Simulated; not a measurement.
Results of a calculation; reference values are marked as such.
Trend from Ti4+ to Rf4+: ionisation energy by Delta-SCF between NIST ground configurations, and size. Level of theory: Dirac Kohn-Sham, PBEsol, spin-unpolarised, spherical densities, finite nucleus; open shells are shared between the two j in proportion to 2j + 1; Fermi nuclear charge, rms radius of each element as measured or else 0.836 A^(1/3) + 0.57 fm (a radial shooting solver on a logarithmic mesh with Libxc functionals).

species	configuration	IE (eV)	NIST (eV)	kind	outermost	<r> outermost (bohr)	r at 0.001 e/bohr^3 (bohr)
Ti4+	[Ar]	99.652	99.30	exp.	3p3/2	1.03	2.52
Zr4+	[Kr]	80.965	80.35	semi-emp.	4p3/2	1.32	2.89
Hf4+	[Xe] 4f14	69.607	68.37	semi-emp.	5p3/2	1.33	2.88
Rf4+	[Rn] 5f14	65.182	64	theory	6p3/2	1.49	3.06

Reference values: NIST Atomic Spectra Database (exp. = measured, semi-emp. = semi-empirical, theory = theoretical value adopted there). Spin polarisation and multiplet splitting are left out, so open shells lie too high by an amount that depends on their filling. Sharing an open shell by 2j + 1 raises it above the true ground level by a part of the spin-orbit splitting, which enters the differences from NIST.

Beside tabulated values, note that spin-unpolarised runs miss the spin-polarisation part of the exchange energy of open shells.

Cost: 8 timed runs behind this took 0.05 to 0.22 s of wall time each (median 0.12 s), on one thread (processor not recorded).
